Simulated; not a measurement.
All-electron atom: Cl2+ in [Ne] 3s2 3p2 4s1 (not the ground configuration).

Method: scalar-relativistic Kohn-Sham, PBEsol, spin-polarised, spherical densities, point nucleus; open shells are filled with parallel spins first; computed with a radial shooting solver on a logarithmic mesh with Libxc functionals.

Energy parts (hartree):
part                       energy
total                  -458.61553
kinetic                 460.69545
electron-nucleus      -1076.63263
Hartree                 183.67940
exchange-correlation    -26.35774

Orbitals (lengths in bohr, moments of r in powers of bohr; r(max) is where P^2 peaks; r(90%) holds 90 % of the orbital's charge):
orbital  occ.  eigenvalue (hartree)  r(90%)   <1/r>   r(max)      <r>
1s up       1             -102.3221   0.163   16.66  0.05953  0.09106
1s down     1             -102.3034   0.163   16.66  0.05953  0.09105
2s up       1             -10.59354   0.695   3.310   0.3618   0.4441
2s down     1             -10.57493   0.694   3.310   0.3620   0.4438
2p up       3              -8.36918   0.675   3.211   0.3011   0.4062
2p down     3              -8.34451   0.673   3.211   0.3014   0.4058
3s up       1              -1.90275    2.08  0.9879    1.230    1.403
3s down     1              -1.78116    2.10  0.9857    1.229    1.410
3p up       2              -1.40114    2.32  0.8852    1.313    1.533
3p down     0              -1.28360    2.36  0.8782    1.315    1.549
3d up       0              -0.70935    3.09  0.6515    1.489    1.914
3d down     0              -0.60658    3.19  0.6370    1.517    1.973
4s up       1              -0.57003    4.99  0.3841    3.253    3.490
4p up       0              -0.44601    5.68  0.3403    3.661    3.947

The highest occupied level is 4s up at -15.511 eV. The configuration is held as typed, so some empty levels lie below it. The density falls to 0.001 e/bohr^3 at r = 4.35 bohr. Summed over all electrons, <r^2> = 25.39 bohr^2, which gives a Langevin (diamagnetic) susceptibility term of -20.1 x 10^-6 cm^3/mol. Spin moment in Bohr magnetons: 3.

Cost: the calculation behind this needed 0.18 s (wall time) on one thread (processor not recorded).
